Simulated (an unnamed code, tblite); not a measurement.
Removing an electron: Cu(IH)(NCS) (C4H4CuN3S). Total charge 0; singlet. Geometry: PBE-D4/def2-SVP. The unnamed code, gas phase; energy differences of separate SCF runs; the oxidised species was run as a doublet alone.

Cartesian coordinates in Å:
```
Cu 1.1370 -1.0540 -0.2843
C -0.2054 0.1909 0.0535
N -1.3413 0.4434 -0.6675
C -2.1178 1.4491 -0.1141
C -1.4531 1.8618 1.0123
N -0.3073 1.0857 1.0844
H -1.5686 -0.0694 -1.5195
H -3.0611 1.7867 -0.5524
H -1.7030 2.6302 1.7493
H 0.4001 1.1536 1.8163
N 2.4424 -2.2650 -0.6145
C 3.3090 -3.0684 -0.8345
S 4.4692 -4.1445 -1.1289
```

The xTB rows come from tblite. LC-ωPBE has ω = 0.4 bohr⁻¹.

```tsv
level	−HOMO (eV)	vertical IE (eV)	−LUMO (eV)	HOMO–LUMO gap (eV)
GFN1-xTB	9.53	12.53	7.94	1.59
GFN2-xTB	9.13	11.91	7.26	1.87
PBE-D4/def2-TZVP	4.48	7.21	1.99	2.49
PBE0-D4/def2-TZVP	5.48	7.40	1.09	4.40
LC-ωPBE/def2-TZVP	7.97	7.55	-1.12	9.08
```

Relaxing the oxidised species (PBE-D4/def2-SVP) changes its energy by -0.01 eV at PBE-D4/def2-TZVP, so the adiabatic ionisation energy to this nearest minimum is 7.20 eV. At PBE0-D4/def2-TZVP it is 7.37 eV.   Raw xTB energy differences between charge states are shifted by several eV; the methods need an empirical correction for them.

Hardware: 11 runs behind this (inputs of 13 atoms), on 1 to 4 threads of AMD EPYC 9B45. The unnamed code was a development build.
